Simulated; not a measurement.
Tl+, configuration [Xe] 4f14 5d9.75 6s2 6d0.25 (fractional occupations, a model configuration). Method: scalar-relativistic Kohn-Sham, BLYP, spin-polarised, spherical densities, finite nucleus; open shells are filled with parallel spins first (spin-orbit coupling, left out, can overturn this in heavy ions); Fermi nuclear charge, rms radius 5.4759 fm; computed with a radial shooting solver on a logarithmic mesh with Libxc functionals.

Local quantities along the radius. ELF = 1/(1 + alpha^2) is the electron localisation function; alpha = (tau - tau_W)/tau_unif compares the Pauli kinetic energy density with that of the uniform gas (summed over spins); r v_xc is r times the local exchange-correlation potential of spin up (hartree bohr); 4 pi r^2 rho is in e/bohr; s = |grad rho|/(2 (3 pi^2)^(1/3) rho^(4/3)) is the reduced gradient. tau is taken from the large components.

r (bohr)	ELF	alpha	r v_xc	4 pi r^2 rho	s
0.0006209	1.000	0.02061	-0.1213	5.744	1.179
0.000862	1.000	0.02179	-0.1367	9.394	0.9781
0.001206	0.999	0.02385	-0.1590	15.29	0.8274
0.001674	0.999	0.02720	-0.1886	24.05	0.7239
0.002343	0.999	0.03295	-0.2282	37.06	0.6543
0.003253	0.998	0.04276	-0.2762	54.19	0.6168
0.004552	0.996	0.06161	-0.3337	75.32	0.6068
0.006319	0.990	0.09962	-0.3942	95.95	0.6245
0.008771	0.966	0.1875	-0.4522	110.2	0.6681
0.01227	0.850	0.4204	-0.4994	112.0	0.7229
0.01704	0.525	0.9509	-0.5299	103.4	0.7048
0.02384	0.333	1.415	-0.5683	101.8	0.4785
0.0331	0.521	0.9585	-0.6933	124.2	0.2854
0.04632	0.737	0.5975	-0.8471	151.5	0.3445
0.0643	0.610	0.7989	-0.9047	141.0	0.4719
0.08925	0.348	1.369	-0.9180	119.4	0.3469
0.1249	0.611	0.7985	-1.134	139.0	0.2216
0.1734	0.666	0.7086	-1.220	125.8	0.4302
0.2426	0.284	1.588	-1.111	80.70	0.3485
0.3368	0.634	0.7600	-1.400	93.57	0.1871
0.4713	0.649	0.7352	-1.420	72.18	0.4636
0.6542	0.320	1.457	-1.196	33.20	0.5325
0.9082	0.577	0.8555	-1.239	23.21	0.3867
1.271	0.604	0.8102	-1.182	14.02	0.6043
1.764	0.412	1.194	-1.000	5.900	0.8525
2.469	0.350	1.363	-0.7963	1.959	1.274
3.427	0.175	2.174	-0.6051	0.4590	2.303
4.796	0.009	10.48	-0.4412	0.08471	2.999
6.657	0.011	9.352	-0.3733	0.03965	2.208
9.242	0.006	12.79	-0.3131	0.01593	4.349
12.93	0.001	38.22	-0.2336	0.002196	12.18

On this mesh the ELF has minima near r = 0.024, 0.089, 0.24, 0.65 bohr, which separate the shells, and maxima near 0.046 (0.74), 0.15 (0.71), 0.40 (0.72), 1.1 (0.66).

Self-consistent cycle (total energy in hartree, residual of the potential): 1: -20228.19116, 1e+01; 2: -20239.49392, 6e+00; 3: -20241.43713, 1e+00; 4: -20241.30675, 6e-01; 5: -20241.35173, 2e-02; 6: -20241.35800, 1e-02; 7: -20241.35804, 2e-03; 8: -20241.35806, 1e-03; 9: -20241.35806, 1e-04; 10: -20241.35806, 5e-05; 11: -20241.35806, 3e-06; 12: -20241.35806, 3e-06; 13: -20241.35806, 1e-07; 14: -20241.35806, 2e-08; 15: -20241.35806, 1e-08.

The calculation behind this needed 0.45 s of wall time on one thread (processor not recorded).
